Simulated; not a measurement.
Reactions of C2H5FSe (`C[Se]CF`).

Calculated with an electronic-structure code (gas phase, PBE0-D4/def2-TZVP geometries, no zero-point term in ΔE). CCSD(T)/CBS adds triple-zeta CCSD(T) − MP2 to the extrapolated MP2 energy (def2 sets, frozen cores). This one scheme is used for every species. def2 core potentials past Kr. For Ga, Se, Zr outer-core shells are correlated without core-valence functions, which leaves a few kJ/mol of doubt a bond. Scalar relativity is left out up to krypton. One conformer a species, not always the lowest.

(1) Order these by ΔE at CCSD(T)/CBS, lowest first. (Estimate.)
A. `C[Se]CF` + `[SiH3][SeH]` → `FC[Se][SiH3]` + `C[SeH]`
B. `C[Se]CF` + `C[O][Zr]([NH2])([OH])[F]` → `C[O][Zr]([OH])([F])[Se]C` + `NCF`
C. `C[Se]CF` + NH₃ → `C[Se]CN` + H–F
D. `C[Se]CF` + `[Cl][GaH2]` → `C[Se][GaH][Cl]` + `CF`
E. `C[Se]CF` + `F[SiH3]` → `C[Se][SiH2]F` + `CF`
F. `C[Se]CF` + `C[SeH]` → `C[Se][Se]C` + `CF`
G. `C[Se]CF` + `N=CB[SiH3]` → `C[Se]B[SiH3]` + `N=CCF`
H. `C[Se]CF` + H₂ → `C[Se]C` + H–F

Largest T1 diagnostic: 0.016, for `C[O][Zr]([NH2])([OH])[F]`.

Results:

(1) D (-35.6 kcal/mol), G (-32.6 kcal/mol), H (-26.6 kcal/mol), E (-22.5 kcal/mol), F (-14.2 kcal/mol), B (-11.0 kcal/mol), C (-5.3 kcal/mol), A (+2.7 kcal/mol).

Wall times of runs on species here: PBE0-D4/def2-TZVP vibrational analysis (18 runs), 0.15 s to 4 min each. They ran on 2 to 4 threads of various AMD EPYC, Arm Neoverse and Intel Xeon processors (where recorded), plus one NVIDIA H100 GPU for 2 of the runs. Some shared hosts and GPUs; development build.
